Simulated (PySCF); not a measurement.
From one molecule to another.

First species: C₄H₁₀AsF.
SMILES: `CC(C)([AsH2])CF`

Second species: C5H12FN.
Geometry (PBE0-D3(BJ)/def2-SVP, Å), atoms numbered from 1 in this order:
```
atom  x, y, z in Å
C1     2.7431    0.3145    0.8095
C2     1.5264    0.4878   -0.0785
N3     0.3179    0.0999    0.6161
C4    -0.9234    0.2734   -0.1096
C5    -1.1703   -0.7272   -1.2346
C6    -2.0514    0.2551    0.9088
F7    -3.2599    0.4892    0.2997
H8     2.8930   -0.7448    1.0759
H9     3.6570    0.6593    0.3037
H10    2.6213    0.8814    1.7444
H11    1.4251    1.5497   -0.3621
H12    1.6873   -0.0644   -1.0305
H13    0.3988   -0.8640    0.9377
H14   -0.9061    1.2901   -0.5418
H15   -1.1464   -1.7590   -0.8440
H16   -0.4093   -0.6443   -2.0244
H17   -2.1572   -0.5627   -1.6904
H18   -2.0995   -0.7292    1.4113
H19   -1.8719    1.0271    1.6738
```

Levels: PBE0/def2-SVPD for dipole moment, HOMO energy, LUMO energy, HOMO–LUMO gap, static isotropic polarisability and electronic spatial extent ⟨r²⟩ about the centre of nuclear charge; TDDFT PBE0/def2-SVPD for lowest singlet excitation; TDA PBE0/def2-SVPD for lowest triplet excitation (Tamm–Dancoff); ΔSCF PBE0/def2-SVPD for vertical ionisation energy; PBE0-D3(BJ)/def2-SVP for rotational constant A and rotational constant C. Geometries: PBE0-D3(BJ)/def2-SVP. All species are isolated and taken at one optimised geometry, non-relativistic unless stated. Electronic properties by PySCF.

Dipoles, sizes and rotational constants follow the conformer. The torsions of the flexible species, by atom-mapped SMILES:
- `[CH3:1][C:2]([CH3:3])([AsH2:4])[CH2:5][F:6]`: C1–C2–C5–F6 61°, H–As4–C2–C1 44°, H–As4–C2–C1 -48°
- `[CH3:1][CH2:2][NH:3][C@@H:4]([CH3:5])[CH2:6][F:7]`: C1–C2–N3–C4 177°, C2–N3–C4–C5 73°, N3–C4–C6–F7 177°

Question: Which has the higher S1 energy?

Answer: The first: 6.18 eV against 6.06 eV, a difference of 0.12 eV.

Question: Which of the two has the higher vertical ionisation energy, and by how much?

Answer: The first: 9.35 eV against 8.67 eV, a difference of 0.68 eV.

Question: Which has the higher rotational constant C?

Answer: The first: 1.210 GHz against 1.030 GHz, a difference of 0.180 GHz.

Question: Which has the higher T1 energy?

Answer: The second: 5.86 eV against 5.15 eV, a difference of 0.71 eV.

Question: Which has the higher static isotropic polarisability?

Answer: The first: 83.0 au against 73.6 au, a difference of 9.4 au.

Question: Which has the higher dipole moment?

Answer: The second: 2.05 D against 1.03 D, a difference of 1.02 D.

Question: Which of the two has the higher HOMO energy, and by how much?

Answer: The second: -6.63 eV against -7.33 eV, a difference of 0.70 eV.

Question: Which has the higher ⟨r²⟩?

Answer: The second: 1147 bohr² against 1020 bohr², a difference of 127 bohr².

On the first: The vertical singlet–triplet gap S1 − T1 is 1.03 eV (TDDFT singlet less Tamm–Dancoff triplet; S1: HOMO→LUMO, weight 0.96; T1: HOMO→LUMO, weight 0.85). The dipole equals about 3.4 × 10⁻³⁰ C·m (1 D = 3.33564 × 10⁻³⁰ C·m). Relativistic effects, spin–orbit coupling among them, are left out although an element past zinc is present.

On the second: The ΔSCF ionisation energy exceeds −ε(HOMO) by 2.04 eV with PBE0.

Wall times with 16 to 19 atoms in the input: PBE0-D3(BJ)/def2-SVP geometry optimisation (2 runs), 45 to 53 s each; TDDFT PBE0/def2-SVPD (2 runs), 91 to 96 s each. They ran on one thread of Arm Neoverse V1 (where recorded). This isn't a like-for-like benchmark. Some hosts were shared with other jobs, which can slow a run.
